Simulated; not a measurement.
Relaxation of Pb2Cl2 (start arrangement: trans-bent). Method: PBE0-D3(BJ)/def2-TZVP with def2 ECPs, restricted.

Input:
```yaml
crystal:
  periodic: [false, false, false]
  atoms:
    - { symbol: Pb, position_ang: [0.0, 0.0, -1.46] }
    - { symbol: Pb, position_ang: [0.0, 0.0, 1.46] }
    - { symbol: Cl, position_ang: [-2.1576, 0.0, -2.7] }
    - { symbol: Cl, position_ang: [2.1576, 0.0, 2.7] }
basis:
  gaussian: { orbitals: def2-TZVP }
hamiltonian:
  xc: pbe0
  dispersion: d3bj
magnetization:
  spin_polarized: false
relax:
  f_tol: 0.004
  max_steps: 150
  escape_saddle: false
```

Output:

```
[...]
integrals: 0.11 GiB planned
1396 factors; their error is unknown
mean field: 0.97 GiB planned
mean field evaluation 1: about -35534.6365 eV, gradient 2.6e1 eV
mean field evaluation 2: about -35526.9506 eV, gradient 5.9e1 eV
mean field evaluation 4: about -35536.6835 eV, gradient 1.9e0 eV
mean field evaluation 8: about -35536.6899 eV, gradient 2.8e-2 eV
mean field evaluation 16: about -35536.8473 eV, gradient 5.3e-5 eV
mean field evaluation 32: about -35536.9363 eV, gradient 2.4e-5 eV
mean field -35536.93625480 eV, -1305.9583195635 hartree, gradient 2.2e-6 eV, S^2 0.000000; 4 other end points of the search recorded, 0 dependent functions left out
the calculation of the forces begins
reference -35536.93628872 eV, -1305.9583208098 hartree; 39, 39 occupied and 135, 135 virtual orbitals, 1396 factors
relax step   1: F+E_penalty+E_count = -35537.07536358 eV  Δ(F+E_penalty+E_count) = +0.000e0 eV  max|allowed force component| = 4.606e-1 eV/Å  Δτ_max = 0.0000 Å  (154 SCF iters, accepted)
these checks for a lower state are left out or cut short: starts, cluster_reference, orbital_swaps, neighbouring_geometries, increment
integrals: 0.12 GiB planned
1396 factors; their error is unknown
mean field: 0.98 GiB planned
mean field evaluation 64: about -35536.8010 eV, gradient 1.4e-5 eV
mean field -35536.80104989 eV, -1305.9533508745 hartree, gradient 1.4e-5 eV, S^2 0.000000; 0 other end points of the search recorded, 0 dependent functions left out
the calculation of the forces begins
reference -35536.80108331 eV, -1305.9533521027 hartree; 39, 39 occupied and 135, 135 virtual orbitals, 1396 factors
relax step   2: F+E_penalty+E_count = -35536.94648341 eV  Δ(F+E_penalty+E_count) = +1.289e-1 eV  max|allowed force component| = 1.523e0 eV/Å  Δτ_max = 0.1401 Å  (39 SCF iters, rejected (line search))
these checks for a lower state are left out or cut short: starts, cluster_reference, orbital_swaps, neighbouring_geometries, increment
integrals: 0.12 GiB planned
1396 factors; their error is unknown
mean field: 0.97 GiB planned
mean field -35536.96463040 eV, -1305.9593623475 hartree, gradient 2.1e-5 eV, S^2 0.000000; 0 other end points of the search recorded, 0 dependent functions left out
the calculation of the forces begins
reference -35536.96466408 eV, -1305.9593635851 hartree; 39, 39 occupied and 135, 135 virtual orbitals, 1396 factors
relax step   3: F+E_penalty+E_count = -35537.10514936 eV  Δ(F+E_penalty+E_count) = -2.979e-2 eV  max|allowed force component| = 1.323e-1 eV/Å  Δτ_max = 0.0567 Å  (38 SCF iters, accepted)
these checks for a lower state are left out or cut short: starts, cluster_reference, orbital_swaps, neighbouring_geometries, increment
integrals: 0.12 GiB planned
1396 factors; their error is unknown
mean field: 0.97 GiB planned
mean field -35536.96857897 eV, -1305.9595074548 hartree, gradient 1.3e-5 eV, S^2 0.000000; 0 other end points of the search recorded, 0 dependent functions left out
the calculation of the forces begins
reference -35536.96861268 eV, -1305.9595086934 hartree; 39, 39 occupied and 135, 135 virtual orbitals, 1396 factors
relax step   4: F+E_penalty+E_count = -35537.10777307 eV  Δ(F+E_penalty+E_count) = -2.624e-3 eV  max|allowed force component| = 1.320e-2 eV/Å  Δτ_max = 0.0287 Å  (38 SCF iters, accepted)
these checks for a lower state are left out or cut short: starts, cluster_reference, orbital_swaps, neighbouring_geometries, increment
integrals: 0.12 GiB planned
1396 factors; their error is unknown
mean field: 0.97 GiB planned
mean field -35536.96903253 eV, -1305.9595241227 hartree, gradient 1.3e-5 eV, S^2 0.000000; 0 other end points of the search recorded, 0 dependent functions left out
the calculation of the forces begins
reference -35536.96906623 eV, -1305.9595253612 hartree; 39, 39 occupied and 135, 135 virtual orbitals, 1396 factors
relax step   5: F+E_penalty+E_count = -35537.10777904 eV  Δ(F+E_penalty+E_count) = -5.971e-6 eV  max|allowed force component| = 7.005e-3 eV/Å  Δτ_max = 0.0113 Å  (39 SCF iters, accepted)
these checks for a lower state are left out or cut short: starts, cluster_reference, orbital_swaps, neighbouring_geometries, increment
integrals: 0.12 GiB planned
1396 factors; their error is unknown
mean field: 0.97 GiB planned
mean field evaluation 96: about -35536.9689 eV, gradient 1.3e-5 eV
mean field -35536.96886174 eV, -1305.9595178463 hartree, gradient 1.3e-5 eV, S^2 0.000000; 0 other end points of the search recorded, 0 dependent functions left out
the calculation of the forces begins
reference -35536.96889544 eV, -1305.9595190849 hartree; 39, 39 occupied and 135, 135 virtual orbitals, 1396 factors
relax step   6: F+E_penalty+E_count = -35537.10781661 eV  Δ(F+E_penalty+E_count) = -3.757e-5 eV  max|allowed force component| = 3.989e-4 eV/Å  Δτ_max = 0.0057 Å  (39 SCF iters, accepted)
integrals: 0.12 GiB planned
1396 factors; their error is unknown
mean field: 0.97 GiB planned
mean field evaluation 128: about -35536.7235 eV, gradient 2.7e0 eV
mean field -35536.96886174 eV, -1305.9595178463 hartree, gradient 2.1e-5 eV, S^2 0.000000; 5 other end points of the search recorded, 0 dependent functions left out
the calculation of the forces begins
reference -35536.96889544 eV, -1305.9595190849 hartree; 39, 39 occupied and 135, 135 virtual orbitals, 1396 factors
Total energy: -35537.10785032 eV, -1305.9646255823 hartree
Atom 0 at    -0.059887    -0.000000    -1.433855 Å, force    -0.000330     0.000000    -0.000399 eV/Å
Atom 1 at     0.059887    -0.000000     1.433855 Å, force     0.000330     0.000000     0.000399 eV/Å
Atom 2 at    -2.139507     0.000000    -2.716827 Å, force     0.000340    -0.000000     0.000222 eV/Å
Atom 3 at     2.139507     0.000000     2.716827 Å, force    -0.000340    -0.000000    -0.000222 eV/Å
Dipole moment:    -0.000000    -0.000000    -0.000000 e Å
```

Vibrations at the relaxed geometry, end of the output:

```
mean field: 0.97 GiB planned
mean field evaluation 96: about -35536.9689 eV, gradient 1.5e-6 eV
mean field -35536.96888562 eV, -1305.9595187238 hartree, gradient 1.5e-6 eV, S^2 0.000000; 0 other end points of the search recorded, 0 dependent functions left out
the calculation of the forces begins
reference -35536.96891932 eV, -1305.9595199622 hartree; 39, 39 occupied and 135, 135 virtual orbitals, 1396 factors
WARN: phonons: modes at or below zero, which the zero-point energy, F, S and C_V leave out: 2, the lowest at -64.02 cm⁻¹ …
Total energy: -35537.10785739 eV, -1305.9646258424 hartree
Atom 0 at    -0.059887     0.000000    -1.433855 Å, force    -0.000342     0.000000    -0.000377 eV/Å
Atom 1 at     0.059887     0.000000     1.433855 Å, force     0.000342     0.000000     0.000377 eV/Å
Atom 2 at    -2.139507     0.000000    -2.716827 Å, force     0.000335    -0.000000     0.000207 eV/Å
Atom 3 at     2.139507     0.000000     2.716827 Å, force    -0.000335    -0.000000    -0.000207 eV/Å
Dipole moment:    -0.000000    -0.000000    -0.000000 e Å
Vibrations: -64.02 -10.30 43.76 110.72 313.49 322.62 cm⁻¹, zero-point energy 0.049010 eV
```

Outcome: the network of the start is kept, and the end is a trans-bent chain Cl–Pb–Pb–Cl; first-order saddle, 64i cm⁻¹ (smaller imaginary values count as noise). Spin–orbit coupling is left out, which matters for heavy atoms. The symmetry of the start probably held the run here. Following the imaginary mode down leads 43.3 kcal/mol lower, to a minimum (three-dimensional, 5 bonds (2 Cl with 2 neighbours, 2 Pb with 3 neighbours); C2v). At that end: The multiplicity was held at 1; other spin states were not compared, and one may lie lower. Bonds are judged by distance (1.2 times the sum of covalent radii, 1.32 for bridging hydrogen, 1.5 where pieces are held stiffly; atoms across a flat four-ring of two O, N, S or halogen bridges, and doubly bridged s-block atoms, are not joined).
